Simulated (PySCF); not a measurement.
From results back to the method.

Species: ZnMe2(NMe3)2, C₈H₂₄N₂Zn (singlet state).
SMILES: `C[N](C)(C)->[Zn]([CH3])([CH3])<-[N](C)(C)C`

The closed-shell ground state was solved 3 times with PySCF (density fitting, gas phase), always in the pcSseg-1 (pcSseg-2 on Zn) basis (363 functions), with these functionals: B3LYP, PBE and PBE0. Geometry: PBE0-D3(BJ)/def2-SVP; no solvent, vibrations or thermal averaging.

```csv
row,total energy (Eh),HOMO (eV),LUMO (eV),dipole (D)
P,-2207.3766,-5.80,0.82,4.07
Q,-2208.2274,-5.56,0.54,4.05
R,-2207.2904,-4.61,-0.02,3.89
```

Q: Which functional belongs to which row?

A: P = PBE0, Q = B3LYP, R = PBE. By rising HOMO–LUMO gap: PBE (GGA) 4.59 eV; B3LYP (global hybrid, 20 % exact exchange) 6.10 eV; PBE0 (global hybrid, 25 % exact exchange) 6.62 eV. Total energies of different functionals aren't bounds to one another; each is stationary for its own functional.

Time and hardware: 3 timed runs behind this (inputs of 35 atoms) took 2.2 to 3 min of wall time each, on 2 threads of Intel Xeon Platinum 8259CL. The hosts were shared with other jobs.
